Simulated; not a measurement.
Cost and result up the ladder for cis-TcCl(CO)4(PEt3) (C₁₀H₁₅ClO₄PTc) (32 atoms). The state is a singlet with charge 0. Geometry: r2SCAN-D4/def2-SVP.

```csv
atom,x (Å),y (Å),z (Å)
C1,-0.1352,2.7485,-1.3559
C2,0.9032,-1.5381,-0.3654
C3,1.9807,-1.8317,0.6737
C4,-1.0813,-0.6538,1.6052
C5,-1.5604,-2.0981,1.6969
C6,-1.5603,-0.3245,-1.2522
C7,-1.0381,-0.3359,-2.6868
C8,1.6321,3.8320,0.5085
C9,2.3108,1.4385,-0.8086
C10,-0.7593,2.6332,1.3855
Cl11,1.7938,1.2407,2.2947
O12,-0.6912,3.1403,-2.2953
O13,2.1576,4.8370,0.6899
O14,3.2147,1.0163,-1.3759
O15,-1.6186,2.9112,2.0924
P16,-0.2484,-0.1511,0.0396
Tc17,0.7488,2.1158,0.2040
H18,0.2739,-2.4279,-0.5515
H19,1.3647,-1.2788,-1.3335
H20,1.5466,-2.1244,1.6420
H21,2.6202,-2.6580,0.3259
H22,2.6112,-0.9531,0.8683
H23,-1.9225,0.0505,1.7329
H24,-0.3554,-0.4079,2.4000
H25,-2.2834,-2.3552,0.9064
H26,-0.7258,-2.8129,1.6370
H27,-2.0626,-2.2655,2.6625
H28,-2.1290,-1.2476,-1.0436
H29,-2.2534,0.5206,-1.0967
H30,-0.4497,-1.2418,-2.8974
H31,-1.8775,-0.3169,-3.3988
H32,-0.4063,0.5386,-2.9037
```

The program on 2 threads of AMD EPYC 7R13 on a shared host and a share (18 GiB) of an NVIDIA H100 80GB HBM3. Times are rough, and most runs start from the orbitals of an earlier one. PBE0-D4/def2-TZVP serves as the yardstick here, not as an exact answer. Differences are given only for rows in sets of like size (and for xTB, whose basis is part of the method), since another set adds its own error. Binding counts from free atoms at the same level (C triplet, Cl doublet, O triplet, P quartet, Tc sextet, H doublet; other spins of the atoms weren't run), without zero-point energy or a counterpoise term.

In the def2 sets Tc takes a core potential; there is no spin–orbit coupling. HSE06 is defined as in plane-wave codes, on full-range PBE exchange. Correlated methods freeze 24 core orbitals; core or outer-core shells of Tc are correlated, in sets that lack core-valence functions. The rows differ in basis, and correlated rows in double-zeta sets carry the largest basis error. Single mean-field runs in def2-TZVP are fitted with def2-universal-jkfit. No other spin state of charge 0 was run.

Correlated methods converge slowly with the basis, most of all in double-zeta sets.

| level | functions | wall time |
| --- | --- | --- |
| PBE-D4/def2-SVP | 338 | 2.9 s |
| PBE0-D4/def2-SVP | 338 | 2.9 s |
| MP2/def2-SVP | 338 | 3.5 s |
| r2SCAN-D4/def2-TZVP | 638 | 3.8 s |
| HSE06-D4/def2-TZVP | 638 | 4.1 s |
| PBE0-D4/def2-TZVP | 638 | 5.5 s |
| PBE-D4/def2-TZVP (with forces) | 638 | 6.5 s |

Question: Estimate what each level gives for the binding energy per atom (eV).

Answer: 
```csv
level,binding energy per atom (eV),difference from PBE0-D4/def2-TZVP (eV),remarks
PBE-D4/def2-SVP,4.78,–,–
PBE0-D4/def2-SVP,4.63,–,–
MP2/def2-SVP,4.47,–,test for broken spin undecided
r2SCAN-D4/def2-TZVP,4.58,0.00,–
HSE06-D4/def2-TZVP,4.58,0.00,–
PBE0-D4/def2-TZVP,4.58,0.00,–
PBE-D4/def2-TZVP (with forces),4.72,0.15,–
```
